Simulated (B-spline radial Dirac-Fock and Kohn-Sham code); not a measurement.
# Magnetic form factor of the 5f shell of Es¹¹⁺

System: einsteinium as Es¹¹⁺, configuration [Xe] 4f14 5d10 5f6 6s2 6p2.

Input of the calculation (task.json; shells as n, l, electrons):

```json
{"items": [{
  "Z": 99,
  "q": 11,
  "cfg": [[1, 0, 2], [2, 0, 2], [2, 1, 6], [3, 0, 2], [3, 1, 6], [3, 2, 10], [4, 0, 2], [4, 1, 6], [4, 2, 10], [4, 3, 14], [5, 0, 2], [5, 1, 6], [5, 2, 10], [5, 3, 6], [6, 0, 2], [6, 1, 2]],
  "A": 252,
  "rrms": 5.8505,
  "do": ["scatter"],
  "s": [0.0, 0.05, 0.1, 0.15, 0.2, 0.25, 0.3, 0.35, 0.4, 0.45, 0.5, 0.6, 0.7, 0.8, 0.9, 1.0, 1.1, 1.2, 1.4, 1.6, 1.8, 2.0, 2.5, 3.0, 3.5, 4.0, 5.0, 6.0],
  "pz": [0, 0.1, 0.2, 0.3, 0.4, 0.5, 0.6, 0.8, 1.0, 1.2, 1.4, 1.6, 1.8, 2.0, 2.5, 3.0, 4.0, 5.0, 7.0, 10.0, 15.0, 20.0, 30.0, 40.0, 60.0, 100.0],
  "hv_scatter": [2000, 5000, 8047.8, 10000, 17479.3, 20000, 200000, 500000]
}]}
```

Command: `python xray_run.py task.json out`

Calculated with a radial atomic solver, using Dirac-Fock orbitals of the configuration average with a finite nucleus. ⟨j_K⟩ is the integral of the 5f radial density with the spherical Bessel function j_K(4πsr), s = sin θ/λ.

| s (Å⁻¹) | ⟨j0⟩ | ⟨j2⟩ | ⟨j4⟩ | ⟨j6⟩ |
| --- | --- | --- | --- | --- |
| 0 | 1.0000 | 0.0000 | 0.0000 | 0.0000 |
| 0.05 | 0.9823 | 0.0070 | 0.0000 | 0.0000 |
| 0.1 | 0.9310 | 0.0272 | 0.0003 | 0.0000 |
| 0.15 | 0.8511 | 0.0576 | 0.0014 | 0.0000 |
| 0.2 | 0.7498 | 0.0943 | 0.0041 | 0.0001 |
| 0.25 | 0.6359 | 0.1327 | 0.0091 | 0.0004 |
| 0.3 | 0.5181 | 0.1683 | 0.0168 | 0.0010 |
| 0.35 | 0.4039 | 0.1977 | 0.0272 | 0.0023 |
| 0.4 | 0.2994 | 0.2186 | 0.0399 | 0.0043 |
| 0.45 | 0.2088 | 0.2298 | 0.0541 | 0.0074 |
| 0.5 | 0.1339 | 0.2315 | 0.0688 | 0.0116 |
| 0.6 | 0.0320 | 0.2110 | 0.0959 | 0.0232 |
| 0.7 | -0.0161 | 0.1702 | 0.1144 | 0.0375 |
| 0.8 | -0.0277 | 0.1229 | 0.1216 | 0.0520 |
| 0.9 | -0.0197 | 0.0792 | 0.1180 | 0.0643 |
| 1 | -0.0041 | 0.0442 | 0.1064 | 0.0727 |
| 1.1 | 0.0117 | 0.0195 | 0.0901 | 0.0766 |
| 1.2 | 0.0241 | 0.0042 | 0.0720 | 0.0762 |
| 1.4 | 0.0354 | -0.0059 | 0.0388 | 0.0658 |
| 1.6 | 0.0329 | -0.0016 | 0.0156 | 0.0491 |

Radial moments of the shell: ⟨r²⟩ = 0.9681, ⟨r⁴⟩ = 1.480, ⟨r⁶⟩ = 3.307 in powers of bohr.
